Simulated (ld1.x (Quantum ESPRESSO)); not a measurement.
**U (Z = 92): TM pseudisation with LDA (PZ), scalar-relativistic reference atom.**

- Element: U
- Generator: ld1.x (Quantum ESPRESSO) 7.5
- Type: norm-conserving Troullier–Martins (Kleinman–Bylander form)
- Functional: LDA (PZ)
- Relativity: scalar-relativistic
- Frozen core: [Xe] 4f14 5d10
- Valence charge: 14
- Reference configuration: 5f3 6s2 6p6 6d0 7s0 7p0 (charge +3)
- Partial waves: 6p (bound): rc 2.65 bohr; 6d (bound, empty): rc 2.75 bohr; 5f (bound): rc 1.65 bohr; 6s (bound): rc 2.50 bohr
- Local potential: the s channel
- Core correction: none

All-electron outer shells of the reference configuration (LDA (PZ), scalar-relativistic, ld1.x):

```csv
shell,level (eV),outermost node (bohr),outermost maximum (bohr)
5p,-229.91,0.41,0.71
5d,-121.75,0.43,0.80
6s,-70.80,0.78,1.34
6p,-45.74,0.89,1.61
5f,-25.96,0.44,1.05
6d,-22.45,1.07,2.21
7s,-21.95,1.71,3.01
7p,-15.83,2.09,3.73
```

Estimate the cutoffs (Ry, on a coarse ladder) from which the occupation-weighted sum of valence levels, in a spherical-Bessel basis at the reference potential, stays within 10 and 1 mRy of its value at 400 Ry.

90 Ry and 110 Ry.

What does a ghost test show?

No extra level below or beside the all-electron valence levels (p, d, f, s tested).

Which valence shell sets the plane-wave cutoff?

5f: its level needs 100 Ry to come within 1 mRy, against 30 Ry for 6s.

Its largest configuration-test error is -10155 meV (5f4 6s2 6p6 6d0 7s1 7p0), which is poor. 3 of 9 tests not solved or not reliable. Not counted: 5f3 6s2 6p6 6d1 7s2 7p0 (solver errors, printed error -19.3 eV); 5f4 6s2 6p6 6d0 7s2 7p0 (solver errors, printed error -1348 eV); 5f3 6s2 6p6 6d1 7s2 7p0 (spin-polarised) (solver errors, printed error -17.8 eV).

Run time: the run behind this took 3.5 s of wall time on one thread (processor not recorded).
